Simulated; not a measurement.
The numbers below are computed, except where a source is named.
Dy63+, 3 electrons, occupied as [He] 2p1 (not the ground configuration).

Code: a radial shooting solver on a logarithmic mesh with Libxc functionals. Model: scalar-relativistic Kohn-Sham, PBEsol, spin-polarised, spherical densities, finite nucleus; open shells are filled with parallel spins first (spin-orbit coupling, left out, can overturn this in heavy ions); Fermi nuclear charge, rms radius 5.2218 fm.

Energy parts (hartree):
total: -5124.9552
kinetic: 5789.4124
electron-nucleus: -10993.9296
Hartree: 129.2484
exchange-correlation: -49.6865

Orbitals (lengths in bohr, moments of r in powers of bohr; <r^-3> diverges for s and p1/2):
\begin{tabular}{lrrr}
orbital & occ. & eigenvalue (hartree) & <r^-3> \\ \hline
1s up & 1 & -2242.628 & - \\
1s down & 1 & -2241.739 & - \\
2p up & 1 & -525.7385 & 14650 \\
\end{tabular}

The highest occupied level is 2p up at -14306.1 eV. The spin density at the nucleus is -269.8 e/bohr^3 (1s -269.8). The density falls to 0.001 e/bohr^3 at r = 0.30 bohr. Summed over all electrons, <r^2> = 0.007903 bohr^2, which gives a Langevin (diamagnetic) susceptibility term of -0.00626 x 10^-6 cm^3/mol. The electron density at the nucleus is 6.728e+05 e/bohr^3 (large components only). Spin moment in Bohr magnetons: 1.

Time and hardware: the calculation behind this needed 0.04 s of wall time on one thread (processor not recorded).
